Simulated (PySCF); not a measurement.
A PySCF script (with the pyscf-properties extension) for the NMR shieldings of SMILES O=C(O)[C@@H]1O[C@H]1CB(F)F, C4H5BF2O3, on a GFN2-xTB geometry:

```python
import basis_set_exchange as bse
import numpy as np
from pyscf import gto, dft
from pyscf.prop import nmr

atoms = """
O     2.385229   -0.675787    1.196967
C     2.093613   -0.485540    0.050063
O     2.705086   -1.083421   -0.977386
C     0.993179    0.406360   -0.435450
O     0.743204    1.577611    0.290414
C    -0.212332    0.575477    0.401006
C    -1.569443    0.798845   -0.230632
B    -2.308902   -0.530533   -0.662009
F    -1.791221   -1.729301   -0.508190
F    -3.500650   -0.523301   -1.215640
H     3.403405   -1.677416   -0.656675
H     0.915340    0.484582   -1.515595
H    -0.216518    0.054984    1.355779
H    -1.452009    1.458781   -1.094745
H    -2.192396    1.356651    0.474527
"""
names = dict.fromkeys(["O", "C", "B", "F", "H"], "pcSseg-1")
basis = {el: gto.basis.parse(bse.get_basis(n, elements=[el], fmt="nwchem")) for el, n in names.items()}
mol = gto.M(atom=atoms, basis=basis, charge=0, verbose=0)
mf = dft.RKS(mol, xc="PBE0")
mf.grids.level = 2
mf.grids.alignment = dft.numint.BLKSIZE   # the property module wants whole blocks of grid points
mf.conv_tol = 1e-9
mf.kernel()

calc = nmr.RKS(mf)   # GIAO
C = mf.mo_coeff
Co = C[:, mf.mo_occ > 0]
resp = mf.gen_response(singlet=True, hermi=2)
def vind(x):   # induced exchange potential for any number of trial vectors
    d = np.einsum("pi,xij,qj->xpq", C, 2 * x.reshape(-1, C.shape[1], Co.shape[1]), Co, optimize=True)
    return np.einsum("xpq,pi,qj->xij", resp(d - d.transpose(0, 2, 1)), C, Co, optimize=True).ravel()
mo1, _ = nmr.rhf.solve_mo1(calc, with_cphf=vind)
sigma = calc.kernel(mo1)
for i, s in enumerate(sigma):   # ppm
    print("%2d %-2s %9.2f" % (i, mol.atom_pure_symbol(i), np.trace(s) / 3))
```

Problem. What are the results?

Solution. 
```
 0 O     -82.25
 1 C      12.15
 2 O     121.14
 3 C     136.38
 4 O     266.77
 5 C     131.96
 6 C     166.85
 7 B      72.51
 8 F     235.12
 9 F     235.66
10 H      25.32
11 H      29.00
12 H      28.58
13 H      30.83
14 H      29.66
```

These numbers come from an equivalent density-fitted implementation of the same equations, which agrees with the script to about 0.01 ppm for H and up to a few tenths of a ppm for heavy atoms, so last digits may differ.

Size and cost of the density-fitted run: 195 basis functions, 38 s wall time on 1 thread of an Arm Neoverse V2, shared host; peak memory 0.84 GiB.
